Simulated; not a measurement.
The protactinium ion Pa+, 90 electrons, occupied as [Rn] 6d2 7s2 (not the ground configuration). All-electron calculation, non-relativistic Kohn-Sham, PBE, spin-unpolarised, spherical densities, point nucleus; relativity is left out, which matters for an element this heavy. Program: a radial shooting solver on a logarithmic mesh with Libxc functionals.

Unscreened Slater integrals over Kohn-Sham orbitals (hartree).

F0(7s,7s): 0.22734
F0(7s,6d): 0.26443
G2(7s,6d): 0.061202
F0(7s,6p): 0.27791
G1(7s,6p): 0.020359
F0(7s,6s): 0.28126
G0(7s,6s): 0.012391
F0(6d,6d): 0.36178
F2(6d,6d): 0.19343
F4(6d,6d): 0.13004
F0(6d,6p): 0.40938
F2(6d,6p): 0.20598
G1(6d,6p): 0.23873
G3(6d,6p): 0.15038
F0(6d,6s): 0.42127
G2(6d,6s): 0.16066
F0(6p,6p): 0.48971
F2(6p,6p): 0.26942
F0(6p,6s): 0.51325
G1(6p,6s): 0.35378
F0(6s,6s): 0.54177

Derived for the open shells (J is the average intra-shell exchange parameter used in DFT+U). 6d: Racah B = F2/49 - 5 F4/441 = 0.002473 hartree, C = 35 F4/441 = 0.01032 hartree, C/B = 4.17, F4/F2 = 0.672, J = (F2 + F4)/14 = 0.02311 hartree.

The calculation behind this took 0.12 s of wall time on one thread (processor not recorded).
